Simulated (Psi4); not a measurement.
Intended: C$_{2}$H$_{6}$N, charge -1, singlet, geometry from GFN2-xTB (a gas-phase anion, which may not be bound at this level), MP2/6-31G (Psi4 1.11).

The Psi4 input:
```
memory 2 GB

molecule mol {
-1 1
C 
C  1 1.538185
N  2 1.498090 1 108.634777
H  1 1.098558 2 110.741921 3 -172.216893
H  1 1.128995 4 106.349002 2 -127.313461
H  1 1.103347 4 106.913468 5 -112.133088
H  2 1.137590 3 103.100152 1 -110.902772
H  3 1.041148 2 112.298365 7 -64.604223
H  3 1.023516 8 104.505565 2 115.140461
}

set {
  basis 6-31g
  reference rhf
  basis_set df
}

energy('mp2')
print_variables()
```

The log (banner, timings and long lists left out):

```
Error: option BASIS_SET is not contained in the list of available options.

Error: option BASIS_SET is not contained in the list of available options.

Did you mean?

Did you mean?

Traceback (most recent call last):
  File "psi4", line 375, in <module>
  File "<string>", line 30, in <module>

RuntimeError:
Fatal Error: BASIS_SET is not a valid option.
The most recent 5 function calls were:

psi::PsiException::PsiException(std::__cxx11::basic_string<char, std::char_traits<char>, std::allocator<char> >, char const*, int)

Printing out the relevant lines from the Psithon --> Python processed input file:
    H  3 1.023516 8 104.505565 2 115.140461
    ""","mol")
    core.IO.set_default_namespace("mol")
    core.set_global_option("BASIS", "6-31g")
    core.set_global_option("REFERENCE", "rhf")
--> core.set_global_option("BASIS_SET", "df")
    energy('mp2')
    print_variables()

!----------------------------------------------------------------------------------!
!                                                                                  !
! Fatal Error: BASIS_SET is not a valid option.                                    !
! The most recent 5 function calls were:                                           !
! psi::PsiException::PsiException(std::__cxx11::basic_string<char,                 !
!     std::char_traits<char>, std::allocator<char> >, char const*, int)            !
!                                                                                  !
!----------------------------------------------------------------------------------!
```

Question: Find the mistake and give the fix.

Answer: An option was typed that Psi4 doesn't have. The program stops before any SCF cycle: `Fatal Error: BASIS_SET is not a valid option.`. Mend: drop it, or use the name from the manual with a value that fits.
```diff
   reference rhf
-  basis_set df
 }
```
The mended run converges to -133.77206 Eh.
